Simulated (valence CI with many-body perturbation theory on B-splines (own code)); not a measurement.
**Energy levels of No LII**

Level of theory: configuration interaction combined with many-body perturbation theory (CI+MBPT): five valence electrons over a frozen Dirac-Fock core [Kr] 4d10, radial functions for each j: 7 s, 7 p, 7 d, 7 f, 4 g, 2 h, with the one-electron correlation potential Σ1 (screened to all orders), the two-electron term Σ2, the three-electron term Σ3, Breit, model QED; selected single and double excitations, second order for the rest, scaled by the run's own slope (own B-spline code, finite nucleus).

The last digits are not significant, and no measured levels were compared; by estimate large intervals hold to a few tenths of a per cent, small ones and those within an open d or f shell to about a per cent. Among the levels kept, up to 910 cm⁻¹ of a level comes from second order outside the variational space, and about a tenth of that is noise between levels of different J, which matters for small intervals. Only levels of the ground parity were solved; by the run's estimate the other parity begins above the list, which can be wrong where configurations are misplaced.

Levels 136 to 180 of 193, with energies above the lowest level, (4f5/2^5) J=5/2. "Leading %" is the weight of the configuration and term that name the level; weights of strongly mixed levels are sums over their largest components and can fall short. In the jj column 3d3/2^4 stands for four electrons in 3d with j = 3/2. Lifetimes count E1, E2, E3, M1 and M2 decay at the calculated energies, and are blank where another channel may lead or the interval is too uncertain; long ones can be off by a factor of two.

```tsv
No.	Configuration	Term	J	E (cm⁻¹)	Leading %	Lifetime	Second component	Leading jj
136	4f5	4F°	3/2	812930	44		18 % 4f5 4D°	4f5/2^2 4f7/2^3 (93 %)
137	4f5	2L°	15/2	814590	40	2.83 μs	34 % 4f5 4I°	4f5/2^2 4f7/2^3 (58 %)
138	4f5	2H°	9/2	814780	44		22 % 4f5 4F°	4f5/2^2 4f7/2^3 (91 %)
139	4f5	2I°	11/2	823040	49	3.97 μs	41 % 4f5 4G°	4f5/2^2 4f7/2^3 (94 %)
140	4f5	2P°	1/2	824760	41	2.63 μs	41 % 4f5 4D°	4f5/2 4f7/2^4 (54 %)
141	4f5	4K°	17/2	826750	46	3.03 μs	23 % 4f5 2L°	4f5/2 4f7/2^4 (98 %)
142	4f5	4G°	5/2	829490	28		22 % 4f5 4F°	4f5/2^2 4f7/2^3 (86 %)
143	4f5	2I°	13/2	831560	42		40 % 4f5 2K°	4f5/2^2 4f7/2^3 (80 %)
144	4f5	4G°	7/2	831880	26	1.76 μs	26 % 4f5 2G°	4f5/2 4f7/2^4 (84 %)
145	4f5	2M°	19/2	837470	45	3.56 μs	35 % 4f5 4L°	4f5/2 4f7/2^4 (99 %)
146	4f5	2G°	7/2	837490	38		27 % 4f5 2F°	4f5/2^2 4f7/2^3 (58 %)
147	4f5	2N°	21/2	839030	52	3.42 μs	28 % 4f5 4M°	4f5/2 4f7/2^4 (98 %)
148	4f5	2H°	9/2	840890	24	1.87 μs	23 % 4f5 4F°	4f5/2 4f7/2^4 (86 %)
149	4f5	4G°	11/2	841750	33	2.59 μs	23 % 4f5 2H°	4f5/2 4f7/2^4 (86 %)
150	4f5	2K°	15/2	853810	64		18 % 4f5 4I°	4f5/2^2 4f7/2^3 (62 %)
151	4f5	2H°	9/2	857130	42	3.92 μs	30 % 4f5 2G°	4f5/2^2 4f7/2^3 (62 %)
152	4f5	4F°	5/2	869230	31	2.08 μs	30 % 4f5 4D°	4f5/2 4f7/2^4 (81 %)
153	4f5	4G°	7/2	869660	41	3.19 μs	24 % 4f5 2F°	4f5/2^2 4f7/2^3 (89 %)
154	4f5	2D°	3/2	871620	37	3.54 μs	22 % 4f5 2P°	4f5/2 4f7/2^4 (67 %)
155	4f5	2I°	13/2	871890	45	3.09 μs	26 % 4f5 4H°	4f5/2 4f7/2^4 (91 %)
156	4f5	4G°	11/2	876360	35	2.10 μs	22 % 4f5 2I°	4f5/2 4f7/2^4 (83 %)
157	4f5	2F°	5/2	876540	68		18 % 4f5 2D°	4f5/2^2 4f7/2^3 (56 %)
158	4f5	2H°	9/2	884300	34	2.34 μs	26 % 4f5 2G°	4f5/2 4f7/2^4 (86 %)
159	4f5	2P°	1/2	887150	47	2.46 μs	45 % 4f5 4D°	4f5/2^2 4f7/2^3 (49 %)
160	4f5	2F°	7/2	895250	48	3.40 μs	23 % 4f5 2G°	4f5/2 4f7/2^4 (80 %)
161	4f5	2F°	5/2	897870	51	3.30 μs	30 % 4f5 2D°	4f5/2 4f7/2^4 (92 %)
162	4f5	4D°	3/2	898770	22	2.50 μs	20 % 4f5 2D°	4f5/2 4f7/2^4 (63 %)
163	4f5	2K°	15/2	900670	60	4.10 μs	28 % 4f5 2L°	4f5/2 4f7/2^4 (63 %)
164	4f5	2P°	3/2	904860	39	3.44 μs	36 % 4f5 2D°	4f5/2 4f7/2^4 (70 %)
165	4f5	2H°	9/2	914820	33	2.94 μs	33 % 4f5 2G°	4f5/2 4f7/2^4 (64 %)
166	4f5	2F°	5/2	919230	26	1.59 μs	23 % 4f5 4G°	4f5/2 4f7/2^4 (85 %)
167	4f5	2H°	11/2	922050	49	3.48 μs	23 % 4f5 2I°	4f5/2 4f7/2^4 (76 %)
168	4f5	2G°	9/2	924770	48		30 % 4f5 2H°	4f5/2^2 4f7/2^3 (81 %)
169	4f5	2H°	11/2	929500	59		18 % 4f5 2I°	4f5/2^2 4f7/2^3 (57 %)
170	4f5	4I°	13/2	931980	29	2.99 μs	26 % 4f5 2I°	4f5/2 4f7/2^4 (91 %)
171	4f5	2G°	7/2	942770	23	1.88 μs	22 % 4f5 4D°	4f5/2 4f7/2^4 (87 %)
172	4f5	2P°	3/2	954290	55		38 % 4f5 2D°	4f5/2^2 4f7/2^3 (79 %)
173	4f5	2H°	11/2	967110	55	2.75 μs	24 % 4f5 2I°	4f5/2 4f7/2^4 (82 %)
174	4f5	4D°	7/2	969600	27	2.12 μs	20 % 4f5 2G°	4f5/2 4f7/2^4 (83 %)
175	4f5	2L°	17/2	972850	58	2.64 μs	24 % 4f5 2M°	4f5/2 4f7/2^4 (95 %)
176	4f5	2I°	13/2	980690	50	2.72 μs	27 % 4f5 2K°	4f5/2 4f7/2^4 (95 %)
177	4f5	2G°	9/2	984320	27	2.50 μs	27 % 4f5 4G°	4f5/2 4f7/2^4 (93 %)
178	4f5	2K°	15/2	989750	54	2.79 μs	21 % 4f5 2L°	4f5/2 4f7/2^4 (86 %)
179	4f5	2F°	5/2	996650	48	3.72 μs	37 % 4f5 2D°	4f5/2 4f7/2^4 (49 %)
180	4f5	4F°	3/2	1004200	28	2.30 μs	25 % 4f5 2D°	4f5/2 4f7/2^4 (92 %)
```

Where two levels of one J and parity lie close, their mixing, g and order are uncertain.

Time and hardware: the run behind this took 5.3 min (wall time) on one thread of Intel Xeon at 2.3 GHz. The host was shared with other jobs, which can slow a run.
